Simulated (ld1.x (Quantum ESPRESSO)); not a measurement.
**europium ultrasoft: all-electron and pseudo phase curves**

- Element: Eu (Z = 63)
- Generator: ld1.x (Quantum ESPRESSO) 7.5
- Type: ultrasoft
- Functional: PBE
- Relativity: scalar-relativistic
- Frozen core: [Kr] 4d10 4f6
- Valence charge: 11
- Reference configuration: 5s2 5p6 5d1 6s2 6p0
- Partial waves: 5s (bound): rcut 1.90, rcutus 2.60 bohr; 6s (bound): rcut 1.90, rcutus 2.60 bohr; 5p (bound): rcut 2.30, rcutus 2.60 bohr; 6p (bound, empty): rcut 2.30, rcutus 2.60 bohr; 5d (bound): rcut 1.80, rcutus 2.35 bohr; 5d channel at 0.45 Ry: rcut 1.80, rcutus 2.35 bohr
- Local potential: all-electron potential smoothed inside 1.85 bohr (lloc = -1)
- Core correction: Bessel-smoothed model core inside 1.85 bohr
- Augmentation charge: built from norm-conserving waves at rcut, not smoothed further

The phase is arctan(r·u′/u) with u = r·R(r), unwrapped; energies in Ry, scanned from -6 to 5 Ry. A pole is an energy at which the radial function vanishes at the test radius. The pseudo phase is shifted by a multiple of π to meet the all-electron one at the reference energy, and phase errors are pseudo minus all-electron; the curves can meet again beyond the range given. Levels narrower than the energy grid can be missing from the lists of poles.

```
channel  radius (bohr)  reference energy (Ry)  poles, all-electron  poles, pseudo  unbroken range about the reference energy with phases within 0.05 rad  phase error 1 Ry above the reference energy (rad)
      s           2.86                  -0.30          -3.48, 2.83    -3.56, 1.72                                       not even at the reference energy                                             +0.279
      p           2.86                  -0.10          -1.77, 4.22   -5.83, -1.84                                       not even at the reference energy                                             +0.725
      d           2.86                  -0.19                 0.65           0.57                                       not even at the reference energy                                             -0.017
```

A Bessel basis up to 400 Ry misses an occupied level by 0.04 Ry, so cutoffs and ghosts were not judged. Its overlap operator is not positive definite in a basis up to 400 Ry (lowest eigenvalue s -0.04, p -0.17), so the file is unfit for use: the generalised eigenproblem breaks down once the basis is large enough, and its test numbers describe a broken file. The potential misses its own reference levels by up to 1.2 eV, so it is not fit for use.

Phases in the s channel:

| E (Ry) | all-electron | pseudo |
| --- | --- | --- |
| -6.00 | 1.410 | 1.413 |
| -5.74 | 1.405 | 1.408 |
| -5.48 | 1.400 | 1.403 |
| -5.22 | 1.393 | 1.396 |
| -4.96 | 1.385 | 1.389 |
| -4.70 | 1.375 | 1.379 |
| -4.44 | 1.362 | 1.366 |
| -4.18 | 1.342 | 1.343 |
| -3.92 | 1.298 | 1.282 |
| -3.66 | 0.939 | -1.041 |
| -3.40 | -1.652 | -1.684 |
| -3.14 | -1.733 | -1.732 |
| -2.88 | -1.764 | -1.756 |
| -2.62 | -1.788 | -1.774 |
| -2.36 | -1.809 | -1.791 |
| -2.10 | -1.833 | -1.808 |
| -1.84 | -1.859 | -1.827 |
| -1.58 | -1.892 | -1.849 |
| -1.32 | -1.934 | -1.876 |
| -1.06 | -1.990 | -1.909 |
| -0.80 | -2.072 | -1.954 |
| -0.54 | -2.200 | -2.017 |
| -0.28 | -2.420 | -2.114 |
| -0.02 | -2.824 | -2.284 |
| 0.24 | -3.429 | -2.628 |
| 0.50 | -3.937 | -3.321 |
| 0.76 | -4.223 | -4.018 |
| 1.02 | -4.384 | -4.368 |
| 1.28 | -4.482 | -4.546 |
| 1.54 | -4.549 | -4.655 |
| 1.80 | -4.598 | -4.734 |
| 2.06 | -4.635 | -4.802 |
| 2.32 | -4.665 | -4.868 |
| 2.58 | -4.691 | -4.942 |
| 2.84 | -4.713 | -5.034 |
| 3.10 | -4.733 | -5.166 |
| 3.36 | -4.752 | -5.382 |
| 3.62 | -4.770 | -5.770 |
| 3.88 | -4.789 | -6.375 |
| 4.14 | -4.808 | -6.913 |
| 4.40 | -4.829 | -7.222 |
| 4.66 | -4.853 | -7.393 |
| 4.92 | -4.880 | -7.497 |

Time and hardware: the run behind this took 4 s of wall time on one thread (processor not recorded).
